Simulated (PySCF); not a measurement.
## Structure from 2D NMR

Compound of formula C₆H₇NO₃. Correlations simulated from computed shifts and the bond graph:

HSQC (one-bond C–H):
```csv
δH,δC
3.05,60.4
2.12,21.6
1.26,14.4
```

COSY cross peaks (H two or three bonds apart, from the bond graph; peaks can be absent where the dihedral angle is near 90°):
```csv
δH,δH
3.05,1.26
```

HMBC (two and three bonds, from the bond graph):
```csv
δH,δC
3.05,"120.5, 70.2, 14.4"
2.12,173.1
1.26,"70.2, 60.4"
```

Carbons without hydrogens: δ 173.1, 120.5, 70.2.

Non-relativistic Hamiltonian, no solvent model, a single conformation, rapidly exchanging positions averaged. Geometry: PBE0-D3(BJ)/def2-SVP; shielding tensors at PBE0/pcSseg-1 (GIAO); PySCF 2.14.0 with density-fitted response routines.

δ = σ(ref) − σ, references computed at the same level: TMS for 1H and 13C.

Exchangeable hydrogens are left out of these lists.

Q: Assemble the structure.

A: SMILES O1[C@@](OC(C)=O)(C#N)[C@@H]1C.

Numbering as in the mapped SMILES `[CH3:1][C:2](=[O:3])[O:4][C@@:5]1([C:6]#[N:7])[O:8][C@H:9]1[CH3:10]`; H(Xn) means a hydrogen on atom n.

δC 173.1 is C2, an ester carbonyl carbon. δC 120.5 is C6, a nitrile carbon. δC 70.2 is C5, an epoxide ring carbon. δC 60.4 is C9, an epoxide ring carbon (δH 3.05). δC 21.6 is C1, a methyl carbon α to a carbonyl (δH 2.12). δC 14.4 is C10, a methyl carbon (δH 1.26). HMBC from δH 3.05 reaches the proton-free carbons C6, C5. HMBC from δH 2.12 reaches the proton-free carbon C2. HMBC from δH 1.26 reaches the proton-free carbon C5. COSY links 3.05–1.26.

The data come from this structure; uniqueness wasn't tested.

Shifts are as computed. Against solution values, carbons near 30 ppm lie about +2 ppm off and those near 130 ppm about +5 ppm. Of 1211 compounds with measured shifts, 218 miss one by over three times the rms of a fit or turn the order of signals round; such compounds aren't used in these exercises.

Time and hardware: the PBE0/pcSseg-1 NMR shielding run behind this (17 atoms in its input) needed 56 s of wall time on one thread (processor not recorded).
